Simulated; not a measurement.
The numbers below are computed, except where a source is named.
All-electron atom: Zr IV in [Kr] 4d1 (the NIST ground configuration). Level of theory: scalar-relativistic Kohn-Sham, r2SCAN, spin-polarised, spherical densities, finite nucleus; open shells are filled with parallel spins first (spin-orbit coupling, left out, can overturn this in heavy ions); meta-GGA in the generalised Kohn-Sham scheme; Fermi nuclear charge, rms radius 4.2694 fm (a radial shooting solver on a logarithmic mesh with Libxc functionals).

Unscreened Slater integrals over Kohn-Sham orbitals (hartree). They are taken over the spin-up orbitals.

integral,value
"F0(4d,4d)",0.49689
"F2(4d,4d)",0.25308
"F4(4d,4d)",0.16608
"F0(4d,4p)",0.56347
"F2(4d,4p)",0.27585
"G1(4d,4p)",0.34038
"G3(4d,4p)",0.20793
"F0(4d,4s)",0.58250
"G2(4d,4s)",0.24043
"F0(4d,3d)",0.66909
"F2(4d,3d)",0.11414
"F4(4d,3d)",0.048242
"G0(4d,3d)",0.037472
"G2(4d,3d)",0.041176
"G4(4d,3d)",0.030722
"F0(4p,4p)",0.66937
"F2(4p,4p)",0.35408
"F0(4p,4s)",0.70342
"G1(4p,4s)",0.47778
"F0(4p,3d)",0.86582
"F2(4p,3d)",0.19521
"G1(4p,3d)",0.062795
"G3(4p,3d)",0.060076
"F0(4s,4s)",0.74421
"F0(4s,3d)",0.94715
"G2(4s,3d)",0.077399
"F0(3d,3d)",2.0166
"F2(3d,3d)",0.98777
"F4(3d,3d)",0.62635

Derived for the open shells (J is the average intra-shell exchange parameter used in DFT+U). 4d: Racah B = F2/49 - 5 F4/441 = 0.003282 hartree, C = 35 F4/441 = 0.01318 hartree, C/B = 4.02, F4/F2 = 0.656, J = (F2 + F4)/14 = 0.02994 hartree.

Timing: the run behind this took 0.15 s of wall time on one thread (processor not recorded).
